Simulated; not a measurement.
`CC(C)C(C)(C)S`, charge 0, multiplicity 1.

Q: Give a relaxed structure at PBE0-D4/def2-TZVP. (Best estimate.)

A: the program gave:
Z-matrix (Å, degrees):
```
C
C 1 1.526
H 1 1.093 2 109.6
H 1 1.094 2 111.6 3 118.4
H 1 1.091 2 112.7 3 -119.7
C 2 1.548 1 112.8 3 -178.9
C 2 1.522 1 109.5 3 -51.5
H 2 1.098 1 107.3 3 65.2
C 6 1.523 2 111.3 1 -51.5
C 6 1.525 2 112.7 1 72.1
S 6 1.840 2 109.9 1 -171.6
H 7 1.093 2 111.2 1 -55.6
H 7 1.091 2 111.6 1 -176.8
H 7 1.092 2 110.1 1 63.1
H 9 1.091 6 110.3 2 -171.4
H 9 1.094 6 111.2 2 -51.5
H 9 1.093 6 110.9 2 68.8
H 10 1.091 6 112.0 2 62.3
H 10 1.092 6 110.3 2 -177.2
H 10 1.093 6 110.2 2 -58.2
H 11 1.343 6 96.6 2 65.3
```
This is one stationary point; other conformers may exist.

Wall time of a run on this molecule (21 atoms): PBE0-D4/def2-TZVP relaxation, 17 s. It ran on one NVIDIA H100 GPU, with 2 threads of AMD EPYC 7R13. The host and GPU were shared with other jobs. The program was a development build.
